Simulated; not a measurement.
Redistribution: Si(CH3)2(OH)2 + Si2H6O2 → Si(CH3)(OH)3 + CH8OSi2

Gas-phase species: Si(CH3)2(OH)2, singlet; Si2H6O2 `O[SiH2][SiH2]O`, singlet; Si(CH3)(OH)3, singlet; CH8OSi2 `C[SiH2][SiH2]O`, singlet. The partners trade CH3 for OH; both sit on Si, so the bond types are kept.

Shapes, held fixed at every level: PBE0-D4/def2-TZVP. Flexible molecules stand in one conformer, not always the lowest. Programs: an electronic-structure code. Electronic energies: no zero-point or thermal term.

Question: Estimate ΔE of this reaction.

Answer: The highest level, CCSD(T)/CBS estimate, gives ΔE = -39.9 kJ/mol; the levels span -41.3 to -38.5. The column of differences is taken from that level and isn't an error. No measured value is set beside it here. The CBS estimate extrapolates MP2 from def2-TZVPP and def2-QZVPP and adds CCSD(T) − MP2 in the triple-zeta set, cores frozen. Core time is wall time times threads, on shared x86 and Arm servers, and rough.

| level | kind | ΔE (kJ/mol) | less CCSD(T)/CBS estimate | core time (sum over the molecules) |
| --- | --- | --- | --- | --- |
| PBE-D4/def2-TZVPP | GGA | -39.0 | +0.9 | 30 s |
| r2SCAN-D4/def2-TZVPP | meta-GGA | -41.3 | -1.4 | 56 s |
| B3LYP-D4/def2-TZVPP | global hybrid | -38.5 | +1.4 | 56 s |
| PBE0-D4/def2-TZVPP | global hybrid | -41.2 | -1.3 | 36 s |
| wB97M-V/def2-TZVPP | range-separated hybrid | -40.4 | -0.5 | 2.2 min |
| wB97X-V/def2-TZVPP | range-separated hybrid | -39.2 | +0.7 | 91 s |
| CCSD/def2-TZVPP | coupled cluster or CI | -41.3 | -1.4 | – |
| CCSD(T)/CBS estimate | coupled cluster or CI | -39.9 | 0.0 | – |

Timing: 34 timed runs behind this (inputs of 10 to 13 atoms) took 1.2 s to 3.9 min of wall time each (median 5 s), on 2 to 4 threads of Arm Neoverse V2 (where recorded). For example: PBE-D4/def2-TZVPP single point (4 runs, 10 to 13 atoms), 1.2 to 2.6 s each on 2 to 4 threads; PBE0-D4/def2-TZVP vibrational analysis (2 runs, 11 to 13 atoms), 68 s to 3 min each on 4 threads. Each time covers all that its run computed. Some hosts were shared with other jobs. The program was a development build.
